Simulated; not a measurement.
`C[Se][SiH](Cl)Cl`. Total charge 0; spin multiplicity 1.

| atom | x (Å) | y (Å) | z (Å) |
| --- | --- | --- | --- |
| C1 | -0.469 | -1.101 | -1.126 |
| Se2 | -1.310 | -0.401 | 0.500 |
| Si3 | 0.325 | 1.054 | 0.992 |
| Cl4 | 2.136 | 0.119 | 1.202 |
| Cl5 | -0.190 | 1.969 | 2.740 |
| H6 | 0.474 | -1.583 | -0.878 |
| H7 | -1.165 | -1.835 | -1.528 |
| H8 | -0.320 | -0.305 | -1.852 |
| H9 | 0.521 | 2.083 | -0.050 |

Q: What are the harmonic wavenumbers in cm⁻¹ at PBE0-D4/def2-TZVP (finite differences of forces, unscaled)? (Best estimate.)

A: Computed: 47, 96, 109, 145, 181, 219, 409, 542, 587, 606, 759, 801, 921, 929, 1308, 1462, 1469, 2253, 3080, 3182, 3188.

Q: Is this a minimum?

A: Yes, all 21 modes are real.

Q: Give the ideal-gas thermochemistry at 298.15 K and 1 bar (rigid rotor, harmonic oscillator; point group C1, symmetry number 1).

A: Zero-point energy 133.3 kJ/mol; H(298) − E = 156.9 kJ/mol; entropy 390.5 J/(mol·K), of which translation 174.6, rotation 124.1, vibration 91.8; G(298) − E = 40.4 kJ/mol. Modes under 100 cm⁻¹ are hindered rotations or soft bends, so the harmonic entropy is rough.

Wall-clock times of runs on this molecule (9 atoms): PBE0-D4/def2-TZVP relaxation, 62 s; PBE0-D4/def2-TZVP vibrational analysis, 3.8 min. They ran on 4 threads (processor not recorded). The program was a development build.
